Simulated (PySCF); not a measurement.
PySCF input for Si(Me)2(OH)2 (C₂H₈O₂Si), SMILES C[Si](C)(O)O, PBE/def2-TZVP. Coordinates come from a B3LYP-D3(BJ)/def2-SVP optimisation. One conformer was computed; it need not be the lowest.

```python
import numpy as np
from pyscf import gto, scf, dft, lo
from pyscf.data import radii
from pyscf.prop.polarizability import rks as pol

mol = gto.M(
    atom='''
    C    -1.50321526    1.06314442   -0.12142380
    Si    0.01530337   -0.03673698   -0.00304497
    C     1.60005061    0.92969282    0.10630393
    O    -0.11986733   -0.99914905    1.36280622
    O     0.16192024   -0.98787710   -1.37057844
    H    -1.59226425    1.72040372    0.75945508
    H    -2.43388538    0.47489464   -0.19743967
    H    -1.44844072    1.70455193   -1.01602218
    H     1.78438257    1.48770366   -0.82540227
    H     2.45146901    0.25028527    0.26965078
    H     1.56951338    1.64784133    0.94096873
    H    -1.00421873   -1.11248076    1.72718259
    H    -0.45823856   -1.71969641   -1.46286633
    ''',
    basis='def2-TZVP',
    charge=0,
    spin=0,
    max_memory=1600,
    verbose=4,
)
mf = dft.RKS(mol, xc='pbe').density_fit(auxbasis='def2-universal-jkfit')
mf.grids.level = 3
mf.conv_tol = 1e-10
mf.max_cycle = 100
mf.kernel()
mf.analyze()

# [left out here: the lines that compute and print the populations, bond orders and multipoles]
```

It prints:

```
[...]
MO #151 energy= 3.04417663166288   occ= 0
MO #152 energy= 3.05457659558726   occ= 0
MO #153 energy= 3.09583536998819   occ= 0
MO #154 energy= 3.13683590916582   occ= 0
MO #155 energy= 3.18385325054909   occ= 0
MO #156 energy= 3.20381640974843   occ= 0
MO #157 energy= 3.23904768937994   occ= 0
MO #158 energy= 3.24997014014423   occ= 0
MO #159 energy= 3.25788735390047   occ= 0
MO #160 energy= 3.2833888750772    occ= 0
MO #161 energy= 3.29378282803108   occ= 0
MO #162 energy= 3.3224028313581    occ= 0
MO #163 energy= 3.35990700291736   occ= 0
MO #164 energy= 3.45339363834736   occ= 0
MO #165 energy= 3.50344577877901   occ= 0
MO #166 energy= 3.52348882654202   occ= 0
MO #167 energy= 3.54815837225512   occ= 0
MO #168 energy= 3.55703407226818   occ= 0
MO #169 energy= 3.59582041477056   occ= 0
MO #170 energy= 3.74566968229279   occ= 0
MO #171 energy= 3.77659134457017   occ= 0
MO #172 energy= 4.13731410366682   occ= 0
MO #173 energy= 4.14561114210459   occ= 0
MO #174 energy= 4.14602797091779   occ= 0
MO #175 energy= 4.16433157676359   occ= 0
MO #176 energy= 4.26197123071881   occ= 0
MO #177 energy= 4.28813842196706   occ= 0
MO #178 energy= 5.00841662526959   occ= 0
MO #179 energy= 5.02561500619968   occ= 0
MO #180 energy= 5.03063336043416   occ= 0
MO #181 energy= 5.05630674698041   occ= 0
MO #182 energy= 5.07123804444663   occ= 0
MO #183 energy= 5.10184209871653   occ= 0
MO #184 energy= 5.16240483352198   occ= 0
MO #185 energy= 5.17132065616738   occ= 0
MO #186 energy= 5.30851444185854   occ= 0
MO #187 energy= 5.32056326275138   occ= 0
MO #188 energy= 5.37228928343903   occ= 0
MO #189 energy= 5.3845888559584    occ= 0
MO #190 energy= 6.05880409172294   occ= 0
MO #191 energy= 6.08877682617929   occ= 0
MO #192 energy= 6.2566857459143    occ= 0
MO #193 energy= 6.2790826508305    occ= 0
MO #194 energy= 6.3637354537294    occ= 0
MO #195 energy= 6.40646627386636   occ= 0
MO #196 energy= 6.44297666055806   occ= 0
MO #197 energy= 6.47328404670178   occ= 0
MO #198 energy= 6.49032007193898   occ= 0
MO #199 energy= 6.51011060429902   occ= 0
MO #200 energy= 6.52521398845927   occ= 0
MO #201 energy= 6.72736094565753   occ= 0
MO #202 energy= 6.90459342193801   occ= 0
MO #203 energy= 6.91697783534778   occ= 0
MO #204 energy= 6.96013873217013   occ= 0
MO #205 energy= 11.9033494524314   occ= 0
MO #206 energy= 21.9225769807747   occ= 0
MO #207 energy= 21.952115401824    occ= 0
MO #208 energy= 43.1092195423434   occ= 0
MO #209 energy= 43.1411838070737   occ= 0
 ** Mulliken pop on meta-lowdin orthogonal AOs  **
 ** Mulliken pop  **
pop of  0 C 1s            1.99985
pop of  0 C 2s            1.09753
pop of  0 C 3s            0.00187
pop of  0 C 4s            0.00322
pop of  0 C 5s            0.00029
pop of  0 C 2px           1.21304
pop of  0 C 2py           1.17734
pop of  0 C 2pz           1.13623
pop of  0 C 3px           0.00249
pop of  0 C 3py           0.00164
pop of  0 C 3pz           0.00177
pop of  0 C 4px           0.00043
pop of  0 C 4py           0.00039
pop of  0 C 4pz           0.00018
pop of  0 C 3dxy          0.00109
pop of  0 C 3dyz          0.00105
pop of  0 C 3dz^2         0.00110
pop of  0 C 3dxz          0.00043
pop of  0 C 3dx2-y2       0.00036
pop of  0 C 4dxy          0.00019
pop of  0 C 4dyz          0.00041
pop of  0 C 4dz^2         0.00020
pop of  0 C 4dxz          0.00021
pop of  0 C 4dx2-y2       0.00044
pop of  0 C 4f-3          0.00078
pop of  0 C 4f-2          0.00009
pop of  0 C 4f-1          0.00126
pop of  0 C 4f+0          0.00002
pop of  0 C 4f+1          0.00007
pop of  0 C 4f+2          0.00003
pop of  0 C 4f+3          0.00004
pop of  1 Si 1s           1.99998
pop of  1 Si 2s           1.99958
pop of  1 Si 3s           0.88218
pop of  1 Si 4s           0.00449
pop of  1 Si 5s           0.00045
pop of  1 Si 2px          1.99980
pop of  1 Si 2py          1.99980
pop of  1 Si 2pz          1.99979
pop of  1 Si 3px          0.69933
pop of  1 Si 3py          0.57101
pop of  1 Si 3pz          0.47640
pop of  1 Si 4px          0.00868
pop of  1 Si 4py          0.00805
pop of  1 Si 4pz          0.01008
pop of  1 Si 5px          0.00110
pop of  1 Si 5py          0.00165
pop of  1 Si 5pz          0.00228
pop of  1 Si 6px          0.00017
pop of  1 Si 6py          0.00019
pop of  1 Si 6pz          0.00024
pop of  1 Si 3dxy         0.01222
pop of  1 Si 3dyz         0.00882
pop of  1 Si 3dz^2        0.01592
pop of  1 Si 3dxz         0.00846
pop of  1 Si 3dx2-y2      0.00622
pop of  1 Si 4dxy         0.00289
pop of  1 Si 4dyz         0.00409
pop of  1 Si 4dz^2        0.00351
pop of  1 Si 4dxz         0.00203
pop of  1 Si 4dx2-y2      0.00213
pop of  1 Si 4f-3         0.00061
pop of  1 Si 4f-2         0.00081
pop of  1 Si 4f-1         0.00088
pop of  1 Si 4f+0         0.00119
pop of  1 Si 4f+1         0.00035
pop of  1 Si 4f+2         0.00031
pop of  1 Si 4f+3         0.00045
pop of  2 C 1s            1.99985
pop of  2 C 2s            1.08833
pop of  2 C 3s            0.00189
pop of  2 C 4s            0.00302
pop of  2 C 5s            0.00025
pop of  2 C 2px           1.22142
pop of  2 C 2py           1.16753
pop of  2 C 2pz           1.13423
pop of  2 C 3px           0.00184
pop of  2 C 3py           0.00154
pop of  2 C 3pz           0.00228
pop of  2 C 4px           0.00042
pop of  2 C 4py           0.00050
pop of  2 C 4pz           0.00030
pop of  2 C 3dxy          0.00113
pop of  2 C 3dyz          0.00098
pop of  2 C 3dz^2         0.00117
pop of  2 C 3dxz          0.00041
pop of  2 C 3dx2-y2       0.00045
pop of  2 C 4dxy          0.00030
pop of  2 C 4dyz          0.00035
pop of  2 C 4dz^2         0.00015
pop of  2 C 4dxz          0.00032
pop of  2 C 4dx2-y2       0.00035
pop of  2 C 4f-3          0.00078
pop of  2 C 4f-2          0.00016
pop of  2 C 4f-1          0.00121
pop of  2 C 4f+0          0.00007
pop of  2 C 4f+1          0.00008
pop of  2 C 4f+2          0.00004
pop of  2 C 4f+3          0.00007
pop of  3 O 1s            1.99993
pop of  3 O 2s            1.64565
pop of  3 O 3s            0.00319
pop of  3 O 4s            0.00111
pop of  3 O 5s            0.00011
pop of  3 O 2px           1.55919
pop of  3 O 2py           1.81196
pop of  3 O 2pz           1.68902
pop of  3 O 3px           0.00370
pop of  3 O 3py           0.00561
pop of  3 O 3pz           0.00529
pop of  3 O 4px           0.00031
pop of  3 O 4py           0.00042
pop of  3 O 4pz           0.00082
pop of  3 O 3dxy          0.00148
pop of  3 O 3dyz          0.00271
pop of  3 O 3dz^2         0.00198
pop of  3 O 3dxz          0.00178
pop of  3 O 3dx2-y2       0.00344
pop of  3 O 4dxy          0.00016
pop of  3 O 4dyz          0.00046
pop of  3 O 4dz^2         0.00026
pop of  3 O 4dxz          0.00014
pop of  3 O 4dx2-y2       0.00025
pop of  3 O 4f-3          0.00005
pop of  3 O 4f-2          0.00013
pop of  3 O 4f-1          0.00022
pop of  3 O 4f+0          0.00015
pop of  3 O 4f+1          0.00006
pop of  3 O 4f+2          0.00035
pop of  3 O 4f+3          0.00016
pop of  4 O 1s            1.99993
pop of  4 O 2s            1.64493
pop of  4 O 3s            0.00338
pop of  4 O 4s            0.00114
pop of  4 O 5s            0.00012
pop of  4 O 2px           1.72636
pop of  4 O 2py           1.57862
pop of  4 O 2pz           1.75530
pop of  4 O 3px           0.00480
pop of  4 O 3py           0.00514
pop of  4 O 3pz           0.00459
pop of  4 O 4px           0.00030
pop of  4 O 4py           0.00038
pop of  4 O 4pz           0.00100
pop of  4 O 3dxy          0.00310
pop of  4 O 3dyz          0.00232
pop of  4 O 3dz^2         0.00287
pop of  4 O 3dxz          0.00206
pop of  4 O 3dx2-y2       0.00087
pop of  4 O 4dxy          0.00019
pop of  4 O 4dyz          0.00039
pop of  4 O 4dz^2         0.00029
pop of  4 O 4dxz          0.00027
pop of  4 O 4dx2-y2       0.00010
pop of  4 O 4f-3          0.00016
pop of  4 O 4f-2          0.00014
pop of  4 O 4f-1          0.00035
pop of  4 O 4f+0          0.00006
pop of  4 O 4f+1          0.00004
pop of  4 O 4f+2          0.00012
pop of  4 O 4f+3          0.00028
pop of  5 H 1s            0.86251
pop of  5 H 2s            0.00328
pop of  5 H 3s            0.00226
pop of  5 H 2px           0.00012
pop of  5 H 2py           0.00026
pop of  5 H 2pz           0.00035
pop of  6 H 1s            0.86942
pop of  6 H 2s            0.00358
pop of  6 H 3s            0.00220
pop of  6 H 2px           0.00046
pop of  6 H 2py           0.00019
pop of  6 H 2pz           0.00005
pop of  7 H 1s            0.85629
pop of  7 H 2s            0.00343
pop of  7 H 3s            0.00233
pop of  7 H 2px           0.00011
pop of  7 H 2py           0.00022
pop of  7 H 2pz           0.00036
pop of  8 H 1s            0.85629
pop of  8 H 2s            0.00349
pop of  8 H 3s            0.00231
pop of  8 H 2px           0.00014
pop of  8 H 2py           0.00017
pop of  8 H 2pz           0.00039
pop of  9 H 1s            0.85209
pop of  9 H 2s            0.00407
pop of  9 H 3s            0.00241
pop of  9 H 2px           0.00037
pop of  9 H 2py           0.00024
pop of  9 H 2pz           0.00004
pop of  10 H 1s           0.85996
pop of  10 H 2s           0.00341
pop of  10 H 3s           0.00227
pop of  10 H 2px          0.00011
pop of  10 H 2py          0.00025
pop of  10 H 2pz          0.00033
pop of  11 H 1s           0.63963
pop of  11 H 2s           0.00645
pop of  11 H 3s           0.00601
pop of  11 H 2px          0.00094
pop of  11 H 2py          0.00163
pop of  11 H 2pz          0.00140
pop of  12 H 1s           0.64046
pop of  12 H 2s           0.00665
pop of  12 H 3s           0.00601
pop of  12 H 2px          0.00138
pop of  12 H 2py          0.00105
pop of  12 H 2pz          0.00142
 [note: PySCF takes these on meta-Lowdin orbitals]
 ** Mulliken atomic charges  **
charge of    0C =     -0.64404
charge of    1Si =      1.26387
charge of    2C =     -0.63139
charge of    3O =     -0.74008
charge of    4O =     -0.73959
charge of    5H =      0.13121
charge of    6H =      0.12410
charge of    7H =      0.13726
charge of    8H =      0.13721
charge of    9H =      0.14079
charge of   10H =      0.13368
charge of   11H =      0.34394
charge of   12H =      0.34304
Dipole moment(X, Y, Z, Debye): -2.09451,  0.21136,  0.38047
Mulliken charges [-0.5047  0.5343 -0.4573 -0.4845 -0.485   0.1317  0.1228  0.1366  0.1312
  0.1394  0.1248  0.306   0.3048] spin [0. 0. 0. 0. 0. 0. 0. 0. 0. 0. 0. 0. 0.]
lowdin charges [-0.451  -0.0629 -0.4246 -0.1055 -0.1001  0.1311  0.1276  0.1348  0.1358
  0.1386  0.1334  0.1717  0.1711] spin [0. 0. 0. 0. 0. 0. 0. 0. 0. 0. 0. 0. 0.]
meta_lowdin charges [-0.644   1.2639 -0.6314 -0.7401 -0.7396  0.1312  0.1241  0.1373  0.1372
  0.1408  0.1337  0.3439  0.343 ] spin [0. 0. 0. 0. 0. 0. 0. 0. 0. 0. 0. 0. 0.]
IAO charges [-0.7792  1.4203 -0.7669 -0.7852 -0.7849  0.1593  0.1523  0.1658  0.1653
  0.1698  0.1615  0.3616  0.3604] spin [0. 0. 0. 0. 0. 0. 0. 0. 0. 0. 0. 0. 0.]
bond order C1-Si2: Mayer 0.957, Wiberg (Lowdin) 1.160
bond order Si2-C3: Mayer 1.006, Wiberg (Lowdin) 1.179
bond order Si2-O4: Mayer 1.219, Wiberg (Lowdin) 1.618
bond order Si2-O5: Mayer 1.248, Wiberg (Lowdin) 1.629
bond order C1-H6: Mayer 0.941, Wiberg (Lowdin) 0.902
bond order C1-H7: Mayer 0.946, Wiberg (Lowdin) 0.902
bond order C1-H8: Mayer 0.943, Wiberg (Lowdin) 0.899
bond order C3-H9: Mayer 0.943, Wiberg (Lowdin) 0.896
bond order C3-H10: Mayer 0.946, Wiberg (Lowdin) 0.894
bond order C3-H11: Mayer 0.945, Wiberg (Lowdin) 0.897
bond order Si2-H12: Mayer 0.029, Wiberg (Lowdin) 0.104
bond order O4-H12: Mayer 0.888, Wiberg (Lowdin) 1.027
bond order Si2-H13: Mayer 0.032, Wiberg (Lowdin) 0.105
bond order O5-H13: Mayer 0.888, Wiberg (Lowdin) 1.026
dipole / D [-2.0945  0.2114  0.3805] traceless quadrupole (Buckingham) / D A [[ 2.0384  5.8831 -1.3115]
 [ 5.8831  1.5096  1.5293]
 [-1.3115  1.5293 -3.548 ]]
ESP charges [-0.9039  1.1268 -0.6242 -0.7578 -0.7178  0.2043  0.1858  0.2182  0.1527
  0.1701  0.1382  0.4138  0.3937]
Isotropic polarizability 57.6935442256
Polarizability anisotropy 7.11286777394
```

The run converged.

Cost: very roughly 80 core-seconds.
